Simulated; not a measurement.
Ga(NH3)Me3 (C3H12GaN), relaxed as a singlet with RKS PBE-D4/def2-SVP, starting from the GFN2-xTB geometry. Force threshold 0.02 eV/Å.

Start:

```xyz
17

C    -1.9992    0.7055    0.0153
C     0.6500   -0.5273    1.9470
C     0.2454   -1.6033   -1.3629
Ga   -0.2229   -0.2876    0.1213
N     1.0803    1.3955   -0.5869
H     2.0587    1.1247   -0.5419
H     0.9462    2.2184   -0.0062
H     0.8569    1.6395   -1.5477
H    -2.8418    0.0446    0.2380
H    -2.1835    1.1190   -0.9815
H    -2.0550    1.5326    0.7305
H     0.1091   -1.2576    2.5560
H     0.6682    0.4044    2.5222
H     1.6810   -0.8876    1.8712
H     1.3239   -1.7765   -1.4387
H    -0.1029   -1.2631   -2.3435
H    -0.2144   -2.5812   -1.1922
```

```
step  energy (eV)  largest force component (eV/Å)  SCF passes
   1  -57150.9764                           0.808          17
   2  -57151.0458                           0.337          19
   3  -57151.0512                           0.182          18
   4  -57151.0537                           0.058          18
   5  -57151.0539                           0.035          18
   6  -57151.0543                           0.007          19
```

Force components are those of the run's own axes.

End:

```xyz
17

C    -1.9653    0.6885    0.0173
C     0.6337   -0.5247    1.9130
C     0.2350   -1.5812   -1.3345
Ga   -0.1978   -0.2556    0.1075
N     1.0815    1.3978   -0.5876
H     2.0761    1.1354   -0.5759
H     0.9771    2.2312    0.0064
H     0.8489    1.6760   -1.5503
H    -2.7843   -0.0032    0.3084
H    -2.2024    1.0484   -1.0067
H    -2.0201    1.5567    0.7082
H     0.0956   -1.3229    2.4674
H     0.5837    0.3888    2.5435
H     1.6967   -0.8410    1.8494
H     1.3176   -1.8281   -1.3730
H    -0.0737   -1.2300   -2.3422
H    -0.3022   -2.5360   -1.1508
```

By distances, no bond broke or formed. The bond that changes most is Ga4–N5, from 2.24 to 2.20 Å (atoms count from 1).

No frequencies were taken in this run, so the end may be a saddle point.

It took 7 s on 4 threads of Arm Neoverse V2 on a shared host.
